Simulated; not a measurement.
Consider the ligand exchange at the Si–C bond: `OC(F)(F)[SiH2]Cl` + `CCO` → `CCO[SiH2]Cl` + `OC(F)F`.

Isolated molecules relaxed with PBE0-D4/def2-TZVP; ΔE leaves out vibrations. CBS: MP2 limit from def2 TZ/QZ plus the TZ coupled-cluster correction, frozen cores. Functionals use def2-TZVPP. Each species was taken in one conformer, which may not be the lowest.

| level | ΔE (kcal/mol) |
| --- | --- |
| B2PLYP | -35.0 |
| PBE0 | -32.4 |

Question: What does CCSD(T)/CBS give? (Best estimate.)

Answer: Computed: -34.2 kcal/mol. The listed levels differ from it by -0.8, 1.8 kcal/mol.

Largest T1 diagnostic among the species: 0.012.

In def2-TZVPP, CCSD(T) changes the Hartree–Fock value by +4.5 kcal/mol (the triples alone add +0.6 kcal/mol) and MP2 changes it by +3.2 kcal/mol. From PBE to PBE0 (25 % exact exchange), in def2-TZVPP and without D4, ΔE moves by −2.1 kcal/mol.

CCSD(T)/CBS has its own doubt, a few kJ/mol and more with outer-core shells, so smaller differences from it don't rank the levels.

Wall times of runs on species here (6 to 12 atoms): PBE0-D4/def2-TZVPP single point (4 runs), 1.4 to 6 s each; CCSD(T)/def2-TZVPP single point (4 runs), 18 s to 6.1 min each. They ran on 2 to 4 threads of Arm Neoverse N1 or Arm Neoverse V1 (where recorded). Some hosts were shared with other jobs. The program was a development build.
